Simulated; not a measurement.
Results of a calculation; reference values are marked as such.
Cn, 112 electrons, occupied as [Hg] 5f14 6p5.75 6d10 7s2 7p0.25 (fractional occupations, a model configuration).

Code: a radial shooting solver on a logarithmic mesh with Libxc functionals. Model: scalar-relativistic Kohn-Sham, PBEsol, spin-polarised, spherical densities, point nucleus; open shells are filled with parallel spins first (spin-orbit coupling, left out, can overturn this in heavy ions).

Energy parts (eV):
part                       energy
total                 -1280539.76
kinetic                1729200.67
electron-nucleus      -3446396.58
Hartree                 455011.10
exchange-correlation    -18354.94

Orbitals (lengths in bohr, moments of r in powers of bohr; r(max) is where P^2 peaks):
| orbital | occ. | eigenvalue (eV) | <r^4> | r(max) |
|---|---|---|---|---|
| 1s up | 1 | -193738.7 | 6.057e-08 | 0.005190 |
| 1s down | 1 | -193738.6 | 6.057e-08 | 0.005190 |
| 2s up | 1 | -39456.06 | 7.379e-06 | 0.03402 |
| 2s down | 1 | -39456.05 | 7.379e-06 | 0.03402 |
| 2p up | 3 | -29377.23 | 9.222e-06 | 0.03186 |
| 2p down | 3 | -29377.21 | 9.222e-06 | 0.03186 |
| 3s up | 1 | -10560.74 | 0.0002645 | 0.09877 |
| 3s down | 1 | -10560.72 | 0.0002645 | 0.09877 |
| 3p up | 3 | -7878.944 | 0.0004019 | 0.1080 |
| 3p down | 3 | -7878.930 | 0.0004019 | 0.1080 |
| 3d up | 5 | -6303.829 | 0.0003248 | 0.08952 |
| 3d down | 5 | -6303.815 | 0.0003248 | 0.08952 |
| 4s up | 1 | -3010.917 | 0.004951 | 0.2192 |
| 4s down | 1 | -3010.897 | 0.004951 | 0.2192 |
| 4p up | 3 | -2146.076 | 0.008222 | 0.2468 |
| 4p down | 3 | -2146.055 | 0.008222 | 0.2468 |
| 4d up | 5 | -1547.001 | 0.01001 | 0.2497 |
| 4d down | 5 | -1546.979 | 0.01001 | 0.2497 |
| 4f up | 7 | -990.5483 | 0.009108 | 0.2103 |
| 4f down | 7 | -990.5273 | 0.009107 | 0.2103 |
| 5s up | 1 | -778.2696 | 0.07164 | 0.4370 |
| 5s down | 1 | -778.2286 | 0.07164 | 0.4371 |
| 5p up | 3 | -491.2008 | 0.1340 | 0.5034 |
| 5p down | 3 | -491.1628 | 0.1340 | 0.5034 |
| 5d up | 5 | -273.3072 | 0.2306 | 0.5539 |
| 5d down | 5 | -273.2581 | 0.2304 | 0.5539 |
| 5f up | 7 | -74.1964 | 0.5736 | 0.6129 |
| 5f down | 7 | -74.1101 | 0.5728 | 0.6128 |
| 6s up | 1 | -139.3552 | 1.253 | 0.8669 |
| 6s down | 1 | -139.1827 | 1.253 | 0.8668 |
| 6p up | 3 | -62.7306 | 3.358 | 1.060 |
| 6p down | 2.75 | -62.5383 | 3.363 | 1.060 |
| 6d up | 5 | -9.2853 | 22.32 | 1.386 |
| 6d down | 5 | -9.1490 | 22.26 | 1.387 |
| 7s up | 1 | -10.3500 | 68.28 | 2.041 |
| 7s down | 1 | -10.2452 | 67.40 | 2.040 |
| 7p up | 0.25 | -1.2663 | 1536 | 3.345 |

The highest occupied level is 7p up at -1.266 eV. Summed over all electrons, <r^2> = 82.61 bohr^2, which gives a Langevin (diamagnetic) susceptibility term of -65.4 x 10^-6 cm^3/mol.

Time and hardware: the calculation behind this took 0.46 s of wall time on one thread (processor not recorded).
